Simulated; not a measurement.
`C[CH2][Mg][CH3]` + `C[O][Al]([F])[Br]` → `C[CH2][Mg][Br]` + `C[O][Al]([CH3])[F]`  (redistribution)

Calculated with an electronic-structure code (gas phase, PBE0-D4/def2-TZVP geometries, no zero-point term in ΔE). CCSD(T)/CBS adds triple-zeta CCSD(T) − MP2 to the extrapolated MP2 energy (def2 sets, frozen cores). DFT in def2-TZVPP. B3LYP here is the variant with VWN-RPA as its local correlation; programs differ in this. For Br, Mg outer-core shells are correlated without core-valence functions, which leaves a few kJ/mol of doubt a bond. Scalar relativity is left out up to krypton. One conformer a species, not always the lowest.

`C[CH2][Mg][CH3]`:

Cartesian coordinates in Å:
```
C 2.052 -0.816 -0.247
C 1.195 -0.057 0.770
Mg -0.786 0.358 0.195
C -2.751 0.766 -0.385
H 2.147 -0.271 -1.192
H 3.072 -1.000 0.111
H 1.627 -1.794 -0.493
H 1.168 -0.616 1.715
H 1.684 0.893 1.023
H -3.228 -0.102 -0.852
H -2.801 1.585 -1.111
H -3.378 1.056 0.465
```

`C[O][Al]([F])[Br]`:

Z-matrix (Å, degrees):
```
C
O 1 1.402
H 1 1.094 2 109.7
H 1 1.096 2 112.4 3 -120.6
H 1 1.094 2 109.7 3 118.7
Al 2 1.663 1 136.3 3 120.4
Br 6 2.233 2 121.9 1 0.0
F 6 1.635 2 119.1 1 -180.0
```

`C[CH2][Mg][Br]`:

```xyz
9

C    -0.258    0.964    0.724
C    -0.530   -0.402    0.092
Mg    0.924   -1.114   -1.224
Br    2.566   -1.909   -2.702
H    -0.161    1.754   -0.027
H    -1.061    1.273    1.403
H     0.667    0.971    1.309
H    -0.664   -1.157    0.876
H    -1.483   -0.380   -0.450
```

`C[O][Al]([CH3])[F]`:

Cartesian coordinates in Å:
```
C -0.780 0.601 -2.035
O -0.187 0.564 -0.769
Al 0.028 -0.578 0.441
C 0.946 -0.148 2.082
F -0.575 -2.098 0.187
H -1.571 1.358 -2.056
H -0.035 0.871 -2.790
H -1.221 -0.361 -2.319
H 0.289 -0.288 2.945
H 1.808 -0.805 2.231
H 1.298 0.885 2.084
```

CCSD(T)/CBS gives -19.2 kcal/mol.

Task: Another level gave -19.9 kcal/mol. Which?
A. B3LYP/def2-TZVPP
B. SCS-MP2/def2-TZVPP
C. HF/def2-TZVPP
D. RPA@PBE/def2-TZVPP

Result: B. SCS-MP2/def2-TZVPP -19.9, B3LYP -21.7, HF/def2-TZVPP -23.8, RPA@PBE/def2-TZVPP -18.5 kcal/mol.

Largest T1 diagnostic among the species: 0.012.

From BLYP to BHLYP (50 % exact exchange), in def2-TZVPP and without D4, ΔE moves by −1.6 kcal/mol. At CCSD(T), def2-SVP lies −3.6 kcal/mol from the extrapolated value and def2-TZVPP −0.5 kcal/mol.

CCSD(T)/CBS has its own doubt, a few kJ/mol and more with outer-core shells, so smaller differences from it don't rank the levels.

Wall-clock times of runs on species here (8 to 12 atoms): PBE0-D4/def2-TZVPP single point (4 runs), 1.9 to 3.1 s each; CCSD(T)/def2-SVP single point (4 runs), 3.4 to 7 s each; PBE0-D4/def2-TZVP relaxation (4 runs), 14 to 46 s each; PBE0-D4/def2-TZVP vibrational analysis (4 runs), 86 s to 2.2 min each; CCSD(T)/def2-TZVPP single point (4 runs), 82 s to 2.9 min each. They ran on 4 threads of Arm Neoverse V2 or Intel Xeon Platinum 8175M (where recorded). Some hosts were shared with other jobs. The program was a development build.
